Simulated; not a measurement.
One change: `C=C(F)BC` becomes `C=C(F)[NH][SnH3]`.

PBE0-D4/def2-TZVP geometries, multiplicity 1. Each molecule was computed in one conformer, which needn't be the lowest.

Elements past krypton have def2 core potentials.

```tsv
property	`C=C(F)BC`
HOMO energy (B3LYP/def2-TZVPP) / eV	-7.72
HOMO–LUMO gap (B3LYP/def2-TZVPP) / eV	5.52
size of the dipole moment (PBE/def2-TZVPP) / D	1.89
HOMO energy (ωB97M-V/def2-TZVPP) / eV	-10.17
LUMO energy (PBE/def2-TZVPP) / eV	-2.93
size of the dipole moment (B3LYP/def2-TZVPP) / D	1.99
```

Task: Give the same properties after the change, and the shifts. (Best estimate.)

Result: Computed: 
```
                                        property  `C=C(F)[NH][SnH3]`  shift
             HOMO energy (B3LYP/def2-TZVPP) / eV               -5.72   2.00
           HOMO–LUMO gap (B3LYP/def2-TZVPP) / eV                5.16  -0.36
  size of the dipole moment (PBE/def2-TZVPP) / D                2.37   0.48
           HOMO energy (ωB97M-V/def2-TZVPP) / eV               -8.11   2.06
               LUMO energy (PBE/def2-TZVPP) / eV               -1.07   1.86
size of the dipole moment (B3LYP/def2-TZVPP) / D                2.41   0.42
```

With PBE0 the HOMO rises by 2.02 eV and the LUMO rises by 1.67 eV, so the gap narrows by about 0.35 eV. PBE moves the HOMO by 1.98 eV and ωB97M-V by 2.06 eV. Dipoles are sizes alone; their direction can turn.

B3LYP here is the variant with VWN-RPA as its local correlation; programs differ in this.

Positive LUMOs are unbound, so they and the gaps depend on the basis.

Wall-clock times of runs on species here (11 atoms): PBE0-D4/def2-TZVPP single point (2 runs), 1.1 to 3.5 s each; B97M-V/def2-TZVPP single point, 3 s; wB97M-V/def2-TZVPP single point (2 runs), 3.9 to 14 s each; PBE0-D4/def2-TZVP relaxation (2 runs), 9 to 31 s each; PBE0-D4/def2-TZVP vibrational analysis, 59 s. They ran on 4 threads of Arm Neoverse V1 or Intel Xeon 6975P-C. The hosts were shared with other jobs. The program was a development build.
